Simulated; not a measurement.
The gradient vanishes at this geometry of SnH(OH) (point group Cs).

```xyz
4

Sn    -1.0985     0.0000     0.6234
H      0.4409     0.0000     1.5845
O     -0.1549     0.0000    -1.1549
H      0.8124     0.0000    -1.0530
```
Charge 0, spin multiplicity 1.

Task: A frequency calculation with PBE-D3(BJ)/def2-TZVP with def2 ECPs, restricted follows. What does it show?

Result: Minimum. Vibrational wavenumbers (cm⁻¹): 531, 542, 563, 797, 1587, 3719. The finite-difference Hessian keeps the D3 coordination weights fixed.
